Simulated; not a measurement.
C3H2FI, SMILES `FCC#CI`, relaxed with RKS PBE-D4/def2-SVP from a rough embedded geometry. The force threshold is 0.03 eV/Å; the program also tests the step.

Charge 0, multiplicity 1. I takes the def2 core potential.

Start:

```xyz
7

F     0.763    0.325    1.823
C     0.646    0.699    0.516
C    -0.254   -0.234   -0.202
C    -0.903   -0.937   -0.860
I    -2.198   -2.282   -1.849
H     0.262    1.730    0.474
H     1.683    0.699    0.098
```

| step | energy (eV) | largest force (eV/Å) | largest move (Å) |
| --- | --- | --- | --- |
| 1 | -13947.0246 | 6.439 | 0.000 |
| 2 | -13947.4062 | 0.444 | 0.083 |
| 3 | -13947.4178 | 0.192 | 0.021 |
| 4 | -13947.4207 | 0.119 | 0.012 |
| 5 | -13947.4230 | 0.084 | 0.022 |
| 6 | -13947.4241 | 0.025 | 0.025 |

End:

```xyz
7

F     0.766    0.334    1.859
C     0.649    0.687    0.522
C    -0.224   -0.222   -0.216
C    -0.956   -0.984   -0.839
I    -2.151   -2.230   -1.848
H     0.251    1.726    0.460
H     1.665    0.689    0.063
```

It took 6 s on 4 threads of a server CPU on a shared host, with 0.13 GiB of host memory at the peak.
